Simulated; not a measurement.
`NC1C=CC1` + HI → `IC1C=CC1` + NH₃  (substitution at a C–N bond)

Program: an electronic-structure code. Geometries: PBE0-D4/def2-TZVP. ΔE: electronic, gas phase. CCSD(T)/CBS adds triple-zeta CCSD(T) − MP2 to the extrapolated MP2 energy (def2 sets, frozen cores). This one scheme is used for every species. DFT in def2-TZVPP. Elements past krypton have def2 core potentials. For I outer-core shells are correlated without core-valence functions, which leaves a few kJ/mol of doubt a bond. Each species was taken in one conformer, which may not be the lowest.

```json
{"level": "PBE-D4", "ΔE (kJ/mol)": "-31.8", "difference from CCSD(T)/CBS": "5.6"}
{"level": "PBE0-D4", "ΔE (kJ/mol)": "-28.0", "difference from CCSD(T)/CBS": "9.4"}
{"level": "ωB97X-V", "ΔE (kJ/mol)": "-22.8", "difference from CCSD(T)/CBS": "14.6"}
{"level": "ωB97M-V", "ΔE (kJ/mol)": "-25.5", "difference from CCSD(T)/CBS": "11.9"}
{"level": "r2SCAN", "ΔE (kJ/mol)": "-30.5", "difference from CCSD(T)/CBS": "6.9"}
{"level": "PBE0", "ΔE (kJ/mol)": "-25.6", "difference from CCSD(T)/CBS": "11.8"}
{"level": "MP2/def2-TZVPP", "ΔE (kJ/mol)": "-41.4", "difference from CCSD(T)/CBS": "-4.0"}
{"level": "SCS-MP2/def2-TZVPP", "ΔE (kJ/mol)": "-36.1", "difference from CCSD(T)/CBS": "1.3"}
{"level": "MP2/def2-QZVPP", "ΔE (kJ/mol)": "-45.7", "difference from CCSD(T)/CBS": "-8.3"}
{"level": "HF/CBS(def2)", "ΔE (kJ/mol)": "-16.5", "difference from CCSD(T)/CBS": "20.9"}
{"level": "CCSD(T)/CBS", "ΔE (kJ/mol)": "-37.4", "difference from CCSD(T)/CBS": "0"}
```

Largest T1 diagnostic among the species: 0.010.

From PBE to PBE0 (25 % exact exchange), in def2-TZVPP and without D4, ΔE moves by +3.7 kJ/mol. The D4 term adds −4.7 kJ/mol with B3LYP and −2.4 kJ/mol with PBE0; it sums over pairs of atoms, weighted by their polarisabilities, and B3LYP, whose exchange is more repulsive, gets the larger term. In def2-TZVPP, CCSD(T) changes the Hartree–Fock value by −13.8 kJ/mol (the triples alone add −4.2 kJ/mol) and MP2 changes it by −25.1 kJ/mol.

CCSD(T)/CBS has its own doubt, a few kJ/mol and more with outer-core shells, so smaller differences from it don't rank the levels.

B3LYP here is the variant with VWN-RPA as its local correlation; programs differ in this.

Wall times of runs on species here (2 to 12 atoms): B97M-V/def2-TZVPP single point (3 runs), 0.9 to 7.5 s each on 2 to 4 threads; PBE-D4/def2-TZVPP single point (4 runs), 0.4 to 2.7 s each on 2 to 4 threads; wB97M-V/def2-TZVPP single point (4 runs), 1.2 to 13 s each on 2 to 4 threads; CCSD(T)/def2-QZVPP single point (2 runs), 2.6 to 10 s each on 2 threads; PBE0-D4/def2-TZVP relaxation (4 runs), 2 to 29 s each on 2 to 4 threads; CCSD(T)/def2-TZVPP single point (4 runs), 0.8 s to 4 min each on 2 to 4 threads. They ran on various AMD EPYC and Arm Neoverse processors (where recorded). Some hosts were shared with other jobs. The program was a development build.
